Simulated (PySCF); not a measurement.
**Field gradients at the hydrogen positions**

Species: C7H15NSi.
Cartesian coordinates in Å at the GFN2-xTB level; atoms count from 1:
```
atom  x, y, z in Å
C1    -2.7827   -0.1621    0.6430
C2    -1.4804   -0.3343    0.4548
N3    -0.6756    0.3865   -0.4036
Si4   -1.2509    1.7811   -1.2518
C5     0.6571   -0.1654   -0.6270
C6     0.5693   -1.4544   -1.4438
C7     1.3995   -0.2956    0.6877
C8     1.8197   -1.4414    1.1989
C9     1.6208    1.0139    1.3833
H10   -3.3566    0.5649    0.0968
H11   -3.3129   -0.7592    1.3622
H12   -0.9518   -1.0900    1.0234
H13   -1.8282    2.7101   -0.2784
H14   -2.2366    1.4324   -2.2816
H15   -0.0665    2.3651   -1.8815
H16    1.2039    0.5711   -1.2276
H17    0.0647   -1.2436   -2.3843
H18   -0.0014   -2.2136   -0.9150
H19    1.5643   -1.8364   -1.6572
H20    2.3460   -1.4706    2.1388
H21    1.6694   -2.3912    0.7176
H22    0.6667    1.5066    1.5653
H23    2.2185    1.6754    0.7566
H24    2.1321    0.8708    2.3312
```

Level: PBE0/pcSseg-1 (PySCF, non-relativistic); Q(2H) = 0.00286 b; rigid geometry, the same for H and D, with no vibrational averaging.

Task: Rank these positions by the coupling χzz of a deuteron there, largest first.
A. H18 (methyl hydrogen)
B. H14 (Si–H hydrogen)
C. H20 (vinylic hydrogen)
D. H11 (vinylic hydrogen)
E. H16 (methine hydrogen)

Result: D (233 kHz), C (226 kHz), A (211 kHz), E (192 kHz), B (106 kHz).

Task: What are Vzz, η and χzz (234.96 MHz × Q × Vzz) at all hydrogens?

Result: 
```
atom  bonded to  bond length (Å)  Vzz (au)     η  χzz (kHz)
 H10         C1            1.075    0.3446  0.12        232
 H11         C1            1.075    0.3465  0.09        233
 H12         C2            1.084    0.3116  0.10        209
 H13        Si4            1.464    0.1608  0.02        108
 H14        Si4            1.468    0.1582  0.02        106
 H15        Si4            1.463    0.1613  0.06        108
 H16         C5            1.096    0.2854  0.04        192
 H17         C6            1.088    0.3142  0.02        211
 H18         C6            1.087    0.3143  0.02        211
 H19         C6            1.087    0.3157  0.01        212
 H20         C8            1.078    0.3362  0.06        226
 H21         C8            1.075    0.3397  0.05        228
 H22         C9            1.089    0.3096  0.01        208
 H23         C9            1.090    0.3114  0.03        209
 H24         C9            1.087    0.3167  0.03        213
```

Task: Average by the element that carries the hydrogen.

Result: on C: 215 kHz over 12 positions, mean bond length 1.084 Å; on Si: 108 kHz over 3 positions, mean bond length 1.465 Å.

Task: How does χzz go with the bond length over the 12 C–H bonds?

Result: A straight-line fit has a slope of -16.8 kHz for each 0.01 Å, with a correlation coefficient of -0.97, over lengths from 1.075 to 1.096 Å. The longer bonds have the smaller couplings here.

Task: A static deuteron (I = 1) shows a doublet split by (3/2)χ, (3/4)χ(1 + η) and (3/4)χ(1 − η) with the field along z, y and x of the gradient. What are these for H16?

Result: With |χ| = 191.8 kHz and η = 0.043: 288, 150 and 138 kHz, to first order and without motion.

The structure is a single GFN2-xTB conformer in the gas phase; no vibrational or solvent corrections. GFN2-xTB bond lengths can be off by several hundredths of an ångström, more for odd bonds, and the gradients follow them. These gradients aren't converged with respect to the basis.

The run behind these numbers computed NMR shieldings as well. On one thread of an Arm Neoverse V1 (shared host), this took 97 s of wall time (with the writing of density and orbital grids) and 1.1 GiB of memory at its peak.
